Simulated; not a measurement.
Born–Oppenheimer molecular dynamics of C₂H₈OSi (12 atoms, charge 0, multiplicity 1). It starts at the highest image of a converged band. Of that band: Neighbouring images differ by up to 2.4 eV, so the band resolves the path poorly. A vibrational analysis at the climbing image gives one clearly imaginary mode, 1213i cm⁻¹: a first-order saddle point.

Method: RKS PBE-D4/def2-SVP.

```
ensemble                      : NVE (velocity Verlet)
time step                     : 0.5 fs
steps asked                   : 200
starting velocities drawn for : 100 K
seed                          : 10276
```

First frame:

```xyz
12
Properties=species:S:1:pos:R:3
Si -0.919 0.195 0.406
C 1.029 -0.797 0.787
O -1.672 0.199 -1.089
C -0.324 0.777 -1.406
H 0.649 0.058 -0.174
H -1.587 -0.883 1.240
H -0.776 1.445 1.222
H 2.080 -0.550 0.520
H 0.826 -1.851 0.525
H 0.922 -0.632 1.877
H -0.389 1.849 -1.690
H 0.160 0.190 -2.217
```

Task: How far do the bonds stretch over the last three quarters of this one trajectory? (Pairs bonded in most of those frames.)

Result: 
```tsv
bond	mean (Å)	spread (Å)	shortest	longest
Si1–C2	1.897	0.111	1.73	2.08
Si1–O3	1.736	0.032	1.70	1.79
Si1–H6	1.512	0.009	1.49	1.53
Si1–H7	1.536	0.033	1.47	1.59
C2–H8	1.112	0.010	1.09	1.13
C2–H9	1.111	0.020	1.08	1.15
C2–H10	1.114	0.027	1.07	1.17
O3–C4	1.458	0.020	1.41	1.50
C4–H5	1.185	0.145	0.94	1.39
C4–H11	1.123	0.033	1.05	1.19
C4–H12	1.119	0.026	1.07	1.17
```

Mean temperature of the second half: 1855 K. The conserved energy stayed within 0.98 meV per atom of its start (net change -0.7 meV per atom), so the integration is sound. The system heated up, since it started high on the potential surface and ran downhill. A run of 0.1 ps of so small a system gives no equilibrium averages. The orbitals stay closed-shell, which can raise the energy where a bond breaks towards radicals; this wasn't checked here.

Time of the run: 4.8 min on 2 threads of Arm Neoverse V2, on a shared host, peak memory 0.13 GiB.
